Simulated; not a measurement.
`C/C=C(\F)[SeH]` + `[F][GeH]([F])[Cl]` → `[F][Ge]([F])([Cl])[SeH]` + `C/C=C\F`  (formal exchange of groups at the Se–C bond)

Program: an electronic-structure code. Geometries: PBE0-D4/def2-TZVP. ΔE: electronic, gas phase. CBS: MP2 limit from def2 TZ/QZ plus the TZ coupled-cluster correction, frozen cores. Double bonds are as drawn, so ΔE can hold a change between cis and trans. Functionals use def2-TZVPP. For Ge, Se outer-core shells are correlated without core-valence functions, which leaves a few kJ/mol of doubt a bond. Scalar relativity is left out up to krypton. Each species was taken in one conformer, which may not be the lowest.

| level | ΔE (kJ/mol) |
| --- | --- |
| PBE0-D4 | -100.6 |
| B2PLYP | -99.2 |
| r2SCAN | -99.7 |
| MP2/def2-QZVPP | -98.1 |

(1) What does CCSD(T)/CBS give? (Estimate.)

Largest T1 diagnostic among the species: 0.012.

Answers

(1) The program gave: -99.8 kJ/mol. The listed levels differ from it by -0.8, 0.6, 0.1, 1.7 kJ/mol.

From PBE to PBE0 (25 % exact exchange), in def2-TZVPP and without D4, ΔE moves by −3.7 kJ/mol. In def2-TZVPP, CCSD(T) changes the Hartree–Fock value by +10.4 kJ/mol (the triples alone add +1.8 kJ/mol) and MP2 changes it by +10.5 kJ/mol.

CCSD(T)/CBS has its own doubt, a few kJ/mol and more with outer-core shells, so smaller differences from it don't rank the levels.

Wall times of runs on species here (5 to 10 atoms): PBE0-D4/def2-TZVPP single point (4 runs), 2.6 to 2.9 s each; CCSD(T)/def2-TZVPP single point (4 runs), 27 s to 3.8 min each. They ran on 2 to 4 threads of Arm Neoverse V2 (where recorded). Some hosts were shared, so the times are rough. The program was a development build.
